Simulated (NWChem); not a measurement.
# C₅H₅N; SMILES N1=C(C#C)CC1

```xyz
11

C     -0.0176    -2.7015    -0.0059
C     -0.0718    -1.4896    -0.0019
C     -0.0631    -0.0644     0.0006
N     -1.0680     0.7484    -0.0001
C     -0.1485     1.9030     0.0001
C      1.0594     0.9380     0.0006
H      0.0130    -3.7760    -0.0104
H     -0.2644     2.5367    -0.8940
H     -0.2650     2.5365     0.8944
H      1.6964     0.9428     0.8983
H      1.6965     0.9420    -0.8971
```
Atoms are numbered in this order, from 1.

Level: PBE0/def2-SVP (NWChem), optimised geometry, unscaled harmonic frequencies. 

| frequency (cm⁻¹) | IR intensity (km/mol) |
|---|---|
| 167 | 4.9 |
| 178 | 5.1 |
| 320 | 0.0 |
| 540 | 7.5 |
| 550 | 2.2 |
| 628 | 0.6 |
| 712 | 37.3 |
| 713 | 33.7 |
| 788 | 2.5 |
| 931 | 3.2 |
| 975 | 3.7 |
| 1027 | 15.2 |
| 1051 | 0.5 |
| 1102 | 0.5 |
| 1154 | 0.0 |
| 1194 | 4.5 |
| 1257 | 3.7 |
| 1331 | 44.7 |
| 1426 | 6.3 |
| 1460 | 8.0 |
| 1679 | 37.0 |
| 2238 | 12.3 |
| 3075 | 28.1 |
| 3091 | 9.1 |
| 3138 | 7.5 |
| 3160 | 6.7 |
| 3486 | 83.7 |

The zero-point energy is 53.4 kcal/mol, the thermal correction to the enthalpy at 298.15 K (with zero-point energy) is 57.5 kcal/mol and the heat capacity Cv comes out as 19.7 cal/(mol K). The entropy at 298.15 K and 1 atm (symmetry number 1) is 74.1 cal/(mol K) and the dipole moment is 2.33 D.

Rigid rotor and harmonic oscillator.
